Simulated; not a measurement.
Species: Fr II. Configuration: [Rn] (the NIST ground configuration).

Calculated with a radial shooting solver on a logarithmic mesh with Libxc functionals: scalar-relativistic Kohn-Sham, LB94 model potential, spin-polarised, spherical densities, finite nucleus; Fermi nuclear charge, rms radius 5.6951 fm.

Energy parts (eV):
kinetic: 760943.24
electron-nucleus: -1658935.05
Hartree: 249794.71
(The LB94 potential has no energy functional, so no total or exchange-correlation energy is given.)

Orbitals (lengths in bohr, moments of r in powers of bohr; r(max) is where P^2 peaks; r(90%) holds 90 % of the orbital's charge):
orbital  occ.  eigenvalue (eV)    r(max)       <r^4>  r(90%)      <r>
1s          2        -101636.0  0.008947   2.609e-07  0.0272  0.01478
2s          2        -18623.72   0.05248  0.00003665  0.0968  0.06213
2p          6        -15757.56   0.04422  0.00003170  0.0933  0.05708
3s          2        -4610.332    0.1482    0.001300   0.235   0.1603
3p          6        -3802.225    0.1496    0.001492   0.244   0.1632
3d         10        -3037.342    0.1220    0.001146   0.229   0.1481
4s          2        -1124.450    0.3318     0.02749   0.501   0.3505
4p          6        -860.9585    0.3522     0.03733   0.542   0.3753
4d         10        -573.9943    0.3566     0.04809   0.580   0.3913
4f         14        -262.2436    0.3141     0.06291   0.619   0.3958
5s          2        -235.3697    0.7009      0.5519    1.06   0.7468
5p          6        -156.6087    0.7808      0.9320    1.21   0.8450
5d         10         -70.2715    0.9069       2.258    1.51    1.027
5f          0          -4.4907     3.824        1584    7.92    4.623
6s          2         -39.7200     1.553       16.73    2.49    1.732
6p          6         -22.7228     1.914       47.54    3.25    2.216
6d          0          -8.8699     3.137       407.8    5.58    3.736
7s          0         -10.6892     3.887       577.4    6.04    4.257
7p          0          -7.2818     5.006        1574    7.77    5.443

The highest occupied level is 6p at -22.723 eV. The density falls to 0.001 e/bohr^3 at r = 4.18 bohr. The electron density at the nucleus is 4.464e+06 e/bohr^3 (large components only). Summed over all electrons, <r^2> = 64.31 bohr^2, which gives a Langevin (diamagnetic) susceptibility term of -50.9 x 10^-6 cm^3/mol.

Cost: the calculation behind this took 15 s on one thread (processor not recorded).
